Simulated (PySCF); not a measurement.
H₃B₃Cl₂N₃, charge +1, singlet, geometry from GFN2-xTB (a state made from the parent by changing its charge). Base run: DF-PBE0/STO-3G run with PySCF.

PySCF was given this input:
```python
from pyscf import gto, scf, dft

mol = gto.M(
    atom='''
Cl   -2.73072671    0.82234927    0.34660235
B    -1.27096731    0.05406610    0.02701600
N    -1.29475643   -1.33089952   -0.53880789
B    -0.05552587   -1.78948111   -0.73099154
N     1.21020199   -1.39411078   -0.57434133
B     1.27233114   -0.01011264   -0.00906130
Cl    2.77744721    0.68335351    0.26846757
N     0.01900471    0.61248138    0.25019471
H    -2.19207396   -1.76248352   -0.71168277
H     2.07935311   -1.87027065   -0.77227399
H     0.04813061    1.55114757    0.63363382
''',
    basis='sto-3g',
    charge=1,
    verbose=4,
)

mf = dft.RKS(mol)
mf.xc = 'pbe0'
mf = mf.density_fit(auxbasis='def2-universal-jkfit')
mf.kernel()
mf.analyze()
```

Each row names what was changed in the base input (with any setting that the change needs).

```json
[
 {"change": "base", "basis functions": "51", "E (Eh)": "-1147.46261", "HOMO (eV)": "-12.01", "HOMO-LUMO gap (eV)": "5.22", "core-seconds (rough)": "7"},
 {"change": "basis = pcseg-0", "basis functions": "86", "E (Eh)": "-1158.71737", "HOMO (eV)": "-13.62", "HOMO-LUMO gap (eV)": "5.25", "core-seconds (rough)": "7"},
 {"change": "basis = 6-31G", "basis functions": "86", "E (Eh)": "-1160.28983", "HOMO (eV)": "-13.36", "HOMO-LUMO gap (eV)": "5.17", "core-seconds (rough)": "7"},
 {"change": "basis = 3-21G", "basis functions": "86", "E (Eh)": "-1154.68337", "HOMO (eV)": "-13.41", "HOMO-LUMO gap (eV)": "5.21", "core-seconds (rough)": "5"},
 {"change": "basis = cc-pVDZ", "basis functions": "135", "E (Eh)": "-1160.46778", "HOMO (eV)": "-13.23", "HOMO-LUMO gap (eV)": "5.21", "core-seconds (rough)": "10"},
 {"change": "basis = pc-1", "basis functions": "135", "E (Eh)": "-1160.38941", "HOMO (eV)": "-13.44", "HOMO-LUMO gap (eV)": "5.23", "core-seconds (rough)": "10"},
 {"change": "basis = pcseg-1", "basis functions": "135", "E (Eh)": "-1160.34753", "HOMO (eV)": "-13.43", "HOMO-LUMO gap (eV)": "5.22", "core-seconds (rough)": "10"},
 {"change": "basis = 6-31G**", "basis functions": "135", "E (Eh)": "-1160.40452", "HOMO (eV)": "-13.24", "HOMO-LUMO gap (eV)": "5.27", "core-seconds (rough)": "9"},
 {"change": "basis = 6-311G**", "basis functions": "178", "E (Eh)": "-1160.51596", "HOMO (eV)": "-13.34", "HOMO-LUMO gap (eV)": "5.26", "core-seconds (rough)": "10"},
 {"change": "basis = 6-311++G**", "basis functions": "213", "E (Eh)": "-1160.52199", "HOMO (eV)": "-13.33", "HOMO-LUMO gap (eV)": "5.26", "core-seconds (rough)": "20"},
 {"change": "basis = aug-pcseg-1", "basis functions": "219", "E (Eh)": "-1160.36765", "HOMO (eV)": "-13.34", "HOMO-LUMO gap (eV)": "5.25", "core-seconds (rough)": "20"},
 {"change": "basis = aug-cc-pVDZ", "basis functions": "219", "E (Eh)": "-1160.48263", "HOMO (eV)": "-13.31", "HOMO-LUMO gap (eV)": "5.25", "core-seconds (rough)": "20"},
 {"change": "basis = 6-311+G(2d,p)", "basis functions": "250", "E (Eh)": "-1160.53342", "HOMO (eV)": "-13.30", "HOMO-LUMO gap (eV)": "5.26", "core-seconds (rough)": "20"}
]
```

Totals compare only among sets that treat the same electrons; sets with core potentials leave the core out.
